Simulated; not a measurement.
Results of a calculation; reference values are marked as such.
Es+, 98 electrons, occupied as [Rn] 5f11 7p1 (not the ground configuration). Level of theory: scalar-relativistic Kohn-Sham, Wu-Cohen GGA, spin-polarised, spherical densities, finite nucleus; open shells are filled with parallel spins first (spin-orbit coupling, left out, can overturn this in heavy ions); Fermi nuclear charge, rms radius 5.85 fm (estimated from 0.836 A^(1/3) + 0.57 fm) (a radial shooting solver on a logarithmic mesh with Libxc functionals).

Normalised radial functions P(r) = r R(r), r in bohr:

| r | 6p up | 7s up |
|---|---|---|
| 0.001888 | 0.0079 | 0.0385 |
| 0.0026 | 0.0129 | 0.0435 |
| 0.003609 | 0.0211 | 0.0469 |
| 0.00501 | 0.0342 | 0.0467 |
| 0.006955 | 0.0540 | 0.0405 |
| 0.009655 | 0.0822 | 0.0254 |
| 0.0134 | 0.1181 | -0.0001 |
| 0.01861 | 0.1547 | -0.0332 |
| 0.02583 | 0.1739 | -0.0625 |
| 0.03585 | 0.1445 | -0.0669 |
| 0.04938 | 0.0410 | -0.0275 |
| 0.06854 | -0.1246 | 0.0490 |
| 0.09515 | -0.2363 | 0.0974 |
| 0.1321 | -0.1278 | 0.0359 |
| 0.1834 | 0.1829 | -0.0996 |
| 0.2545 | 0.3221 | -0.1109 |
| 0.3534 | -0.0253 | 0.0796 |
| 0.4905 | -0.4592 | 0.1855 |
| 0.6809 | -0.2607 | -0.0335 |
| 0.9377 | 0.4411 | -0.2827 |
| 1.302 | 0.9077 | -0.1769 |
| 1.807 | 0.7915 | 0.2300 |
| 2.509 | 0.4056 | 0.5614 |
| 3.482 | 0.1226 | 0.5860 |
| 4.834 | 0.0204 | 0.3802 |
| 6.711 | 0.0014 | 0.1339 |
| 9.316 | 0.0000 | 0.0227 |
| 12.93 | 0.0000 | 0.0014 |

6p up: eigenvalue -33.588 eV, 4 radial nodes at r = 0.0539, 0.153, 0.348, 0.774 bohr, <r> = 1.62 bohr, 90 % of the charge inside 2.35 bohr. 7s up (empty): eigenvalue -10.742 eV, 6 radial nodes at r = 0.0134, 0.0561, 0.144, 0.314, 0.658, 1.52 bohr, <r> = 3.51 bohr, 90 % of the charge inside 5.10 bohr.

The calculation behind this needed 0.36 s on one thread (processor not recorded).
